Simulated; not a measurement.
Molecule: CH3Si, net charge 0, doublet state. SMILES: C=[SiH]

Atoms: C1, Si2, H3, H4, H5. Bonds: C1-Si2, C1-H3, C1-H4, Si2-H5.

Optimised bond lengths (Å) and angles (degrees) at several levels: PBE/def2-TZVP with the program; r2SCAN/def2-TZVP with the program; wB97X-V/def2-TZVP with the program.

| coordinate | PBE/def2-TZVP | r2SCAN/def2-TZVP | wB97X-V/def2-TZVP |
|---|---|---|---|
| C1-Si2 | 1.718 | 1.709 | (withheld) |
| C1-H3 | 1.095 | 1.088 | (withheld) |
| C1-H4 | 1.090 | 1.083 | (withheld) |
| Si2-H5 | 1.509 | 1.496 | (withheld) |
| Si2-C1-H3 | 119.9 | 120.4 | (withheld) |
| Si2-C1-H4 | 123.8 | 123.9 | (withheld) |
| H3-C1-H4 | 116.2 | 115.7 | (withheld) |
| C1-Si2-H5 | 121.1 | 121.1 | (withheld) |

Task: Fill in the missing entries.

Result: 
- C1-Si2, wB97X-V/def2-TZVP: 1.699
- C1-H3, wB97X-V/def2-TZVP: 1.088
- C1-H4, wB97X-V/def2-TZVP: 1.084
- Si2-H5, wB97X-V/def2-TZVP: 1.495
- Si2-C1-H3, wB97X-V/def2-TZVP: 120.0
- Si2-C1-H4, wB97X-V/def2-TZVP: 124.0
- H3-C1-H4, wB97X-V/def2-TZVP: 116.0
- C1-Si2-H5, wB97X-V/def2-TZVP: 121.5
